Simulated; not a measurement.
The numbers below are computed, except where a source is named.
Rh+, configuration [Kr] 4d7.5 5p0.5 (fractional occupations, a model configuration). Level of theory: scalar-relativistic Kohn-Sham, r2SCAN, spin-polarised, spherical densities, finite nucleus; open shells are filled with parallel spins first (spin-orbit coupling, left out, can overturn this in heavy ions); meta-GGA in the generalised Kohn-Sham scheme; Fermi nuclear charge, rms radius 4.4945 fm (a radial shooting solver on a logarithmic mesh with Libxc functionals).

Radial electron density D(r) = 4 pi r^2 rho(r):

r (bohr)  D(r) (e/bohr)   spin D(r)
0.001291          1.678  -0.0000314
0.001503          2.194  -0.0000410
0.001735          2.820  -0.0000527
0.00202           3.662  -0.0000683
0.002333          4.674  -0.0000870
0.002716          6.017   -0.000112
0.003137          7.604   -0.000141
0.003652          9.674   -0.000179
0.004217          12.07   -0.000222
0.00491           15.11   -0.000276
0.00567           18.52   -0.000336
0.006601          22.70   -0.000407
0.007623          27.18   -0.000481
0.008874          32.38   -0.000562
0.01025           37.58   -0.000637
0.01193           43.12   -0.000705
0.01378           48.05   -0.000749
0.01604           52.51   -0.000759
0.01853           55.58   -0.000720
0.02157           57.23   -0.000607
0.02491           57.11   -0.000411
0.02877           55.51  -0.0000969
0.03349           52.81    0.000433
0.03867           50.28     0.00127
0.04502           48.94     0.00284
0.052             50.03     0.00564
0.06053           54.15      0.0113
0.06991           60.25      0.0211
0.08138           67.08      0.0396
0.09399           71.36      0.0687
0.1094            71.24       0.116
0.1264            66.19       0.179
0.1471            57.61       0.263
0.1699            50.09       0.351
0.1978            46.66       0.432
0.2284            48.82       0.472
0.2659            54.04       0.446
0.3071            56.80       0.345
0.3575            53.19       0.183
0.4129            43.44      0.0381
0.4807            30.41     -0.0121
0.5551            20.30       0.118
0.6411            15.17       0.448
0.7463            14.47       0.966
0.8619            15.49        1.49
1.003             15.46        1.88
1.159             13.52        1.97
1.349             10.23        1.80
1.558             7.019        1.48
1.814             4.313        1.08
2.095             2.564       0.753
2.439             1.429       0.497
2.816            0.8101       0.341
3.279            0.4466       0.238
3.786            0.2576       0.172
4.408            0.1439       0.116
5.091           0.07899      0.0708
5.926           0.03721      0.0355
6.844           0.01535      0.0150
7.968          0.004767     0.00473
9.202          0.001211     0.00121
10.71         0.0002077    0.000208

D(r) has 4 maxima, at r = 0.0230, 0.101, 0.307, 0.934 bohr, and minima at 0.0457, 0.199, 0.711 bohr, inside which lie 2.03, 11.11, 29.06 electrons.

Cost: the calculation behind this needed 0.28 s (wall time) on one thread (processor not recorded).
